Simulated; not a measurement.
Au3+, 76 electrons, occupied as [Kr] 4d10 4f14 5p6 5d10 (not the ground configuration).

Method: Dirac Kohn-Sham, BP86, spin-unpolarised, spherical densities, finite nucleus; Fermi nuclear charge, rms radius 5.4371 fm; computed with a radial shooting solver on a logarithmic mesh with Libxc functionals.

Energy parts (eV):
total: -517993.20
kinetic: 594587.84
electron-nucleus: -1300962.85
Hartree: 198341.06
exchange-correlation: -9959.25

Orbitals (lengths in bohr, moments of r in powers of bohr; <r^-3> diverges for s and p1/2):
orbital  occ.  eigenvalue (eV)  <r^-3>       <r^4>  small-component weight
1s1/2       2        -80667.27       -   4.251e-07                9.00e-02
2s1/2       2        -14259.78       -  0.00006190                2.06e-02
2p1/2       2        -13681.27       -  0.00003676                2.07e-02
2p3/2       4        -11844.97   20520  0.00005696                1.84e-02
3s1/2       2        -3400.226       -    0.002251                6.89e-03
3p1/2       2        -3138.881       -    0.001962                6.83e-03
3p3/2       4        -2733.703    4770    0.002710                6.17e-03
3d3/2       4        -2297.815   832.8    0.001798                6.05e-03
3d5/2       6        -2210.735   690.7    0.001981                5.87e-03
4s1/2       2        -773.5706       -     0.05057                2.33e-03
4p1/2       2        -661.8717       -     0.05395                2.24e-03
4p3/2       4        -564.6696    1148     0.07375                1.98e-03
4d3/2       4        -381.4080   179.8     0.08803                1.78e-03
4d5/2       6        -363.2858   145.8     0.09675                1.72e-03
4f5/2       6        -128.1716   30.49      0.1725                1.35e-03
4f7/2       8        -124.3292   28.98      0.1824                1.32e-03
5s1/2       0        -149.9681       -       1.276                6.05e-04
5p1/2       2        -113.0314       -       1.769                5.24e-04
5p3/2       4         -95.5891   203.2       2.523                4.48e-04
5d3/2       4         -44.7130   20.63       7.570                2.79e-04
5d5/2       6         -42.6831   16.37       8.549                2.63e-04
6p1/2       0         -25.5986       -       79.96                8.58e-05
6p3/2       0         -23.2732   27.53       109.5                7.48e-05

The highest occupied level is 5d5/2 at -42.683 eV. The configuration is held as typed, so some empty levels lie below it. The density falls to 0.001 e/bohr^3 at r = 3.26 bohr. The electron density at the nucleus is 2.141e+06 e/bohr^3. Summed over all electrons, <r^2> = 38.52 bohr^2, which gives a Langevin (diamagnetic) susceptibility term of -30.5 x 10^-6 cm^3/mol.

Timing: the run behind this took 0.23 s of wall time on one thread (processor not recorded).
